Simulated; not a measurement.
A set of 12 reactions (germylene extrusion), with CCSD(T)/CBS values in kJ/mol:

```tsv
reaction	ΔE
`[SiH3][CH2][GeH2][SH]` → `C[SiH3]` + `[SH][GeH]`	95.4
`[CH3][GeH]([Cl])[Cl]` → `[CH3][Ge][Cl]` + HCl	183.7
`[CH3][GeH2][SH]` → `[GeH2]` + CH₃SH	262.4
`C[NH][GeH2][SiH3]` → `[GeH2]` + `CN[SiH3]`	138.7
`[CH3][GeH]([CH3])[Br]` → `[CH3][Ge][Br]` + CH₄	95.9
`[CH3][GeH]([CH3])[Br]` → `CBr` + `[CH3][GeH]`	310.0
`[CH3][GeH]([F])[SeH]` → `[F][GeH]` + `C[SeH]`	231.0
`[CH3][Ge]([CH3])([F])[Cl]` → `[F][Ge][Cl]` + `CC`	97.8
`[CH3][Ge]([NH2])([OH])[F]` → `[CH3][Ge][F]` + `NO`	416.4
`[CH3][GeH]([F])[CH2]F` → `CCF` + `[F][GeH]`	116.0
`C[O][GeH2][C]#N` → `C#N` + `C[O][GeH]`	116.3
`[CH3][Ge]([CH3])([F])[Cl]` → `CF` + `[CH3][Ge][Cl]`	277.6
```

Isolated molecules relaxed with PBE0-D4/def2-TZVP; ΔE leaves out vibrations. CBS: MP2 limit from def2 TZ/QZ plus the TZ coupled-cluster correction, frozen cores. This one scheme is used for every species. Functionals use def2-TZVPP. B3LYP here is the variant with VWN-RPA as its local correlation; programs differ in this. For Br, Ge, Se outer-core shells are correlated without core-valence functions, which leaves a few kJ/mol of doubt a bond. Scalar relativity is left out up to krypton. Each species was taken in one conformer, which may not be the lowest.

Question: Give the mean, mean absolute and largest difference (level minus CCSD(T)/CBS, kJ/mol) for: B3LYP-D4, ωB97X-V, ωB97M-V, r2SCAN, PBE0, HF/def2-TZVPP, MP2/def2-TZVPP, SCS-MP2/def2-TZVPP, CCSD/def2-TZVPP, CCSD(T)/def2-TZVPP, HF/def2-QZVPP, SCS-MP2/def2-QZVPP, MP2/CBS(def2), CCSD/CBS(def2). (Best estimate.)

Answer: the program gave:
```csv
level,mean,mean absolute,largest
B3LYP-D4,-22.8,22.8,-33.8
ωB97X-V,4.3,5.4,14.2
ωB97M-V,-9.9,9.9,-18.1
r2SCAN,5.3,6.4,12.1
PBE0,-5.1,6.2,-20.5
HF/def2-TZVPP,-17.1,18.0,-43.0
MP2/def2-TZVPP,25.4,25.4,36.4
SCS-MP2/def2-TZVPP,9.9,9.9,17.2
CCSD/def2-TZVPP,5.6,6.1,11.9
CCSD(T)/def2-TZVPP,8.6,8.6,13.8
HF/def2-QZVPP,-18.9,19.3,-45.5
SCS-MP2/def2-QZVPP,5.7,6.2,13.7
MP2/CBS(def2),16.8,16.8,27.3
CCSD/CBS(def2),-3.0,3.0,-7.6
```

The largest T1 diagnostic in the set is 0.016, for `C[O][GeH]` (customary mark 0.02).

CCSD(T)/CBS is a level of theory with its own doubt, and the functionals carry their triple-zeta basis error, so these figures describe this set and don't rank the functionals.

Wall times of runs on species here (2 to 13 atoms): PBE0-D4/def2-TZVPP single point (31 runs), 0.2 to 7 s each on 2 to 4 threads; wB97X-V/def2-TZVPP single point (31 runs), 0.6 to 16 s each on 2 to 4 threads; PBE0-D4/def2-TZVP relaxation (31 runs), 0.65 to 51 s each on 2 to 4 threads, plus one NVIDIA H100 GPU for 2 of the runs; PBE0-D4/def2-TZVP vibrational analysis (25 runs), 1.5 s to 3 min each on 2 to 4 threads. They ran on various AMD EPYC, Arm Neoverse and Intel Xeon processors (where recorded). Some hosts and some GPUs were shared with other jobs. The program was a development build.
